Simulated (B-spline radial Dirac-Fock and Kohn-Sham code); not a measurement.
## Levels of muonic ⁸⁸Sr

Nucleus: ⁸⁸Sr, uniformly charged sphere, rms radius 4.224 fm (measured, Angeli and Marinova 2013).

Model: the Dirac equation of a negative muon with reduced mass in the field of a spherical finite nucleus, with the Uehling potential to all orders; nuclear polarisation, deformation, hyperfine structure, self-energy, higher-order vacuum polarisation, relativistic recoil and electron screening are left out. Program: a radial finite-basis atomic code.

```csv
level,binding (keV),"point nucleus, no QED (keV)",vacuum polarisation (keV),⟨r⟩ (fm)
1s1/2,3359,4138,23.355,12.2
2s1/2,931.9,1040,4.445,43.9
2p1/2,1040,1040,5.175,32.7
2p3/2,1022,1019,4.903,33.4
3s1/2,427.1,459.8,1.442,96.0
3p1/2,459.5,459.8,1.571,82.5
3p3/2,454.5,453.7,1.503,83.5
3d3/2,454.9,453.7,1.234,69.9
3d5/2,453.0,451.8,1.212,70.4
```

Problem. By how much does the finite nuclear size lower the 1s binding energy?

Solution. By 802.6 keV, 19.40 % of the point-nucleus value (point value plus vacuum polarisation less the binding energy). The 1s orbit has ⟨r⟩ = 12.2 fm.

Values without a named source are computed, but for edge energies of neutral atoms, which are taken from tables.
